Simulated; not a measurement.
Born–Oppenheimer molecular dynamics of FGeH$_{7}$Si (10 atoms, charge 0, multiplicity 1). It starts at the highest image of a converged band. Of that band: Neighbouring images differ by up to 1.5 eV, so the band resolves the path poorly. A vibrational analysis at the climbing image gives one clearly imaginary mode, 939i cm⁻¹: a first-order saddle point.

Computed with an electronic-structure code, RKS PBE-D4/def2-SVP.

* ensemble: NVE (velocity Verlet)
* time step: 0.5 fs
* steps asked: 200
* starting velocities drawn for: 100 K
* seed: 3517

First frame:

```xyz
10
Properties=species:S:1:pos:R:3
Ge -0.847 1.066 0.044
Si 0.729 -1.203 -0.292
H -0.105 2.039 -0.896
H -1.839 1.748 1.019
H -1.688 0.033 -0.781
H 0.681 0.143 0.934
F 0.479 1.074 1.649
H 0.792 -0.906 -1.768
H -0.288 -2.285 -0.050
H 2.086 -1.708 0.140
```

Problem. What does the run give?

Solution. All steps were run.

```json
{
  "steps done": "200",
  "time covered": "100 fs",
  "mean temperature over the second half": "1208 K",
  "spread of the potential energy over the second half": "7.8 meV per atom",
  "mean potential energy of the second half above the start": "-114.5 meV per atom"
}
```

The conserved energy stayed within 0.028 meV per atom of its start (net change 0.011 meV per atom), so the integration is sound. The system heated up, since it started high on the potential surface and ran downhill. A run of 0.1 ps of so small a system gives no equilibrium averages. The orbitals stay closed-shell, which can raise the energy where a bond breaks towards radicals; this wasn't checked here.

Problem. What happens to the structure?

Solution. The step under study would form Ge1–F7, Si2–H6 and break Ge1–Si2, H6–F7. These pairs go: Ge1–F7 2.08 → 4.24 Å, Si2–H6 1.82 → 3.52 Å, Ge1–Si2 2.78 → 2.38 Å, H6–F7 1.19 → 0.92 Å. In the last frame they stand as before the step (other bonds may differ from the relaxed reactants and products). It ends as FH + GeH6Si. Pairs count as bonded within 1.25 times the sum of covalent radii (0.12 Å more for H–H). Another seed would give other details.

Problem. How do temperature and energy run in time?

Solution. 
| time (fs) | T (K) | potential energy less start (eV) | conserved less start (meV/atom) |
| --- | --- | --- | --- |
| 0.0 | 100 | 0.000 | 0.00 |
| 5.0 | 68 | 0.033 | 0.02 |
| 10.0 | 65 | 0.037 | 0.01 |
| 15.0 | 101 | -0.001 | 0.00 |
| 20.0 | 157 | -0.058 | 0.02 |
| 25.0 | 280 | -0.186 | 0.01 |
| 30.0 | 436 | -0.347 | 0.02 |
| 35.0 | 660 | -0.578 | 0.03 |
| 40.0 | 971 | -0.900 | 0.00 |
| 45.0 | 1213 | -1.151 | 0.00 |
| 50.0 | 1305 | -1.246 | -0.01 |
| 55.0 | 1326 | -1.267 | -0.02 |
| 60.0 | 1272 | -1.212 | 0.01 |
| 65.0 | 1215 | -1.152 | 0.01 |
| 70.0 | 1167 | -1.103 | 0.01 |
| 75.0 | 1127 | -1.061 | 0.02 |
| 80.0 | 1124 | -1.059 | -0.01 |
| 85.0 | 1105 | -1.039 | 0.00 |
| 90.0 | 1164 | -1.100 | 0.01 |
| 95.0 | 1279 | -1.220 | 0.00 |
| 100.0 | 1276 | -1.216 | 0.01 |

Time of the run: 5.2 min on 2 threads of Arm Neoverse V1, with other jobs on the host, peak memory 0.13 GiB.
